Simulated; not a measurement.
Input (RPA@PBE/def2-QZVPP):
A basis named .json is the Basis Set Exchange file of that set.

Input:
```yaml
crystal:
  periodic: [false, false, false]
  atoms:
    - {symbol: Zn, position_ang: [-0.16805243, 0.59616995, -0.08592024]}
    - {symbol: O, position_ang: [1.09995770, -0.82005192, -0.68158965]}
    - {symbol: H, position_ang: [1.75864739, -1.09174877, -0.02564343]}
    - {symbol: O, position_ang: [-0.67811345, -1.10551258, 0.81545117]}
    - {symbol: H, position_ang: [-0.09182857, -1.38883368, 1.53235836]}
basis:
  gaussian:
    orbitals: def2-QZVPP.json
hamiltonian:
  xc: pbe
magnetization: {spin_polarized: true, initial_magnetization: 2}
correlation: {method: rpa, electrons: outside_noble_gas}
```

End of the output:

```
integrals: 0.92 GiB planned
1782 factors; integrals over basis functions are off by at most 9.5e-4 eV
mean field: 1.69 GiB planned
mean field evaluation 1: about -52499.7965 eV, gradient 1.1e2 eV
mean field evaluation 2: about -52499.7955 eV, gradient 1.1e2 eV
mean field evaluation 4: about -52529.4771 eV, gradient 6.4e1 eV
mean field evaluation 8: about -52536.0575 eV, gradient 2.4e0 eV
mean field evaluation 16: about -52536.0723 eV, gradient 1.3e-3 eV
mean field evaluation 32: about -52534.6660 eV, gradient 8.3e0 eV
mean field evaluation 64: about -52533.8920 eV, gradient 6.4e0 eV
mean field -52536.07234160 eV, -1930.6650483251 hartree, gradient 1.9e-6 eV, S^2 2.005554; 3 other end points of the search recorded, 0 dependent functions left out
11 core orbitals not correlated
reference -52481.02406818 eV, -1928.6420615899 hartree; 14, 12 occupied and 249, 251 virtual orbitals, 1782 factors
Total energy: -52522.05561239 eV, -1930.1499430272 hartree
```

The spin state was set by rule; other spins were not relaxed.
